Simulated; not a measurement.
Program: an electronic-structure code.

Input file:

```yaml
crystal:
  periodic: [false, false, false]
  atoms:
    - { symbol: "N", position_ang: [0.029663, 1.463539, 0.188064] }
    - { symbol: Ga, position_ang: [1.881517, 1.1232, 0.15953] }
    - { symbol: F, position_ang: [1.301025, -1.02652, 0.275811] }
    - { symbol: Sb, position_ang: [-0.093822, -2.151322, -0.634273] }
    - { symbol: H, position_ang: [-0.665555, 0.867571, 0.638958] }
    - { symbol: H, position_ang: [-0.362477, 2.400244, 0.092726] }
    - { symbol: H, position_ang: [-0.770499, -0.782982, -1.424954] }
    - { symbol: H, position_ang: [-1.227753, -1.950829, 0.648338] }
basis:
  gaussian: { orbitals: def2-SVP }
hamiltonian:
  xc: r2scan
  dispersion: d4
neb:
  order_check: false
  images: 1
  f_tol: 0.03
  max_iterations: 8
  climbing: true
  final_atoms:
    - { symbol: "N", position: [0.03306754, 1.46472764, 0.1875543] }
    - { symbol: Ga, position: [1.88419843, 1.12121865, 0.18006177] }
    - { symbol: F, position: [1.30147581, -1.02701682, 0.26857368] }
    - { symbol: Sb, position: [-0.09593362, -2.15024765, -0.64080026] }
    - { symbol: H, position: [-0.35731688, 2.40225911, 0.09196516] }
    - { symbol: H, position: [-0.67107019, 0.86648953, 0.62136404] }
    - { symbol: H, position: [-0.78191895, -0.77768153, -1.41508635] }
    - { symbol: H, position: [-1.22040314, -1.95684792, 0.65056766] }
  initial_path: idpp
```

Launched with:

```bash
$ dft run input.yaml --threads 2 --pin off --max-ram 3072MiB --backend cpu --events-out ev --progress --plain --runs-dir out
```

Question: What does the program answer?

Answer: The program refused the input.

```
Error: 8 input errors — fix all and re-run
  1. invalid value for `neb.final_atoms`: atom 0 takes position alone, and under basis.gaussian position_ang alone
  2. invalid value for `neb.final_atoms`: atom 1 takes position alone, and under basis.gaussian position_ang alone
  3. invalid value for `neb.final_atoms`: atom 2 takes position alone, and under basis.gaussian position_ang alone
  4. invalid value for `neb.final_atoms`: atom 3 takes position alone, and under basis.gaussian position_ang alone
  5. invalid value for `neb.final_atoms`: atom 4 takes position alone, and under basis.gaussian position_ang alone
  6. invalid value for `neb.final_atoms`: atom 5 takes position alone, and under basis.gaussian position_ang alone
  7. invalid value for `neb.final_atoms`: atom 6 takes position alone, and under basis.gaussian position_ang alone
  8. invalid value for `neb.final_atoms`: atom 7 takes position alone, and under basis.gaussian position_ang alone
```

Cost: the r2SCAN-D4/def2-SVP path search behind this (8 atoms in its input) lasted 0.03 s of wall time on 2 threads of Intel Xeon Platinum 8488C (Sapphire Rapids). The host was shared, so the time is rough. The program was a development build.
